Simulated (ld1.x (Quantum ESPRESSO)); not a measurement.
BP86 PAW dataset for silver (Ag), scalar-relativistic all-electron reference.

```json
{"Element": "Ag", "Generator": "ld1.x (Quantum ESPRESSO) 7.5", "Type": "PAW", "Functional": "BP86", "Relativity": "scalar-relativistic", "Frozen core": "[Ar] 3d10", "Valence charge": "19", "Reference configuration": "4s2 4p6 4d10 5s1 5p0", "Partial waves": "4s (bound): rcut 1.20, rcutus 1.30 bohr; 5s (bound): rcut 1.20, rcutus 1.30 bohr; 4p (bound): rcut 1.35, rcutus 1.45 bohr; 5p (bound, empty): rcut 1.35, rcutus 1.45 bohr; 4d (bound): rcut 1.60, rcutus 2.10 bohr; 4d channel at 4.75 Ry: rcut 1.60, rcutus 2.10 bohr", "Local potential": "all-electron potential smoothed inside 2.05 bohr (lloc = -1)", "Core correction": "Bessel-smoothed model core inside 0.65 bohr", "Augmentation charge": "PSQ, inside the norm-conserving radii"}
```

All-electron outer shells of the reference configuration (BP86, scalar-relativistic, ld1.x):

| shell | level (eV) | outermost node (bohr) | outermost maximum (bohr) |
| --- | --- | --- | --- |
| 3p | -557.80 | 0.15 | 0.32 |
| 3d | -358.75 | – | 0.27 |
| 4s | -95.22 | 0.44 | 0.82 |
| 4p | -58.71 | 0.44 | 0.87 |
| 4d | -7.58 | 0.43 | 1.04 |
| 5s | -4.59 | 1.11 | 2.49 |
| 5p | -0.79 | 1.25 | 3.71 |

Question: Does the generator finish with these settings?

Answer: Yes, a potential is produced and its reference levels are reproduced.

Question: Estimate the cutoffs (Ry, on a coarse ladder) from which the occupation-weighted sum of valence levels, in a spherical-Bessel basis at the reference potential, stays within 10 and 1 mRy of its value at 400 Ry.

Answer: 45 Ry and 70 Ry.

Question: What does a ghost test show?

Answer: No extra level below or beside the all-electron valence levels (s, p, d, f tested).

Question: Is the overlap operator S = 1 + Σ q|β⟩⟨β| positive definite (Bessel basis up to 400 Ry)?

Answer: Yes: its lowest eigenvalue is 0.17 (p channel).

Its largest configuration-test error is -59 meV (4s2 4p6 4d9 5s0 5p0). Test run stopped at test 3 of 7 (negative rho).

The calculation behind this needed 1.4 s of wall time on one thread (processor not recorded).
